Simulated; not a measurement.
Results of a calculation; reference values are marked as such.
All-electron atom: Po II in [Hg] 6p3.

Level of theory: scalar-relativistic Kohn-Sham, LDA (Slater exchange, Perdew-Wang correlation), spin-polarised, spherical densities, finite nucleus; open shells are filled with parallel spins first (spin-orbit coupling, left out, can overturn this in heavy ions); Fermi nuclear charge, rms radius 5.5391 fm (a radial shooting solver on a logarithmic mesh with Libxc functionals).

Energy parts (eV):
| part | energy |
|---|---|
| total | -603371.90 |
| kinetic | 686104.32 |
| electron-nucleus | -1509093.04 |
| Hartree | 230252.88 |
| exchange-correlation | -10636.07 |

Orbitals (lengths in bohr, moments of r in powers of bohr; r(max) is where P^2 peaks):
| orbital | occ. | eigenvalue (eV) | r(max) | <r^2> |
|---|---|---|---|---|
| 1s up | 1 | -93147.61 | 0.009489 | 0.0003360 |
| 1s down | 1 | -93147.55 | 0.009489 | 0.0003360 |
| 2s up | 1 | -16821.59 | 0.05530 | 0.005081 |
| 2s down | 1 | -16821.57 | 0.05530 | 0.005081 |
| 2p up | 3 | -14362.65 | 0.04623 | 0.004361 |
| 2p down | 3 | -14362.61 | 0.04623 | 0.004361 |
| 3s up | 1 | -4088.839 | 0.1560 | 0.03263 |
| 3s down | 1 | -4088.805 | 0.1560 | 0.03263 |
| 3p up | 3 | -3388.455 | 0.1566 | 0.03398 |
| 3p down | 3 | -3388.418 | 0.1566 | 0.03398 |
| 3d up | 5 | -2692.920 | 0.1275 | 0.02816 |
| 3d down | 5 | -2692.886 | 0.1275 | 0.02816 |
| 4s up | 1 | -956.5934 | 0.3497 | 0.1548 |
| 4s down | 1 | -956.5403 | 0.3497 | 0.1548 |
| 4p up | 3 | -726.9841 | 0.3698 | 0.1778 |
| 4p down | 3 | -726.9263 | 0.3698 | 0.1778 |
| 4d up | 5 | -467.3005 | 0.3749 | 0.1982 |
| 4d down | 5 | -467.2369 | 0.3749 | 0.1981 |
| 4f up | 7 | -182.0191 | 0.3341 | 0.2191 |
| 4f down | 7 | -181.9492 | 0.3341 | 0.2190 |
| 5s up | 1 | -180.5074 | 0.7523 | 0.7325 |
| 5s down | 1 | -180.3614 | 0.7524 | 0.7321 |
| 5p up | 3 | -114.8344 | 0.8386 | 0.9549 |
| 5p down | 3 | -114.6641 | 0.8387 | 0.9526 |
| 5d up | 5 | -41.9633 | 0.9983 | 1.598 |
| 5d down | 5 | -41.5606 | 0.9970 | 1.571 |
| 6s up | 1 | -25.8609 | 1.780 | 4.577 |
| 6s down | 1 | -24.3079 | 1.761 | 4.510 |
| 6p up | 3 | -13.8700 | 2.233 | 7.646 |
| 6p down | 0 | -12.1230 | 2.219 | 7.920 |

The highest occupied level is 6p up at -13.870 eV. Spin moment in Bohr magnetons: 3.

Run time: the calculation behind this took 0.18 s of wall time on one thread (processor not recorded).
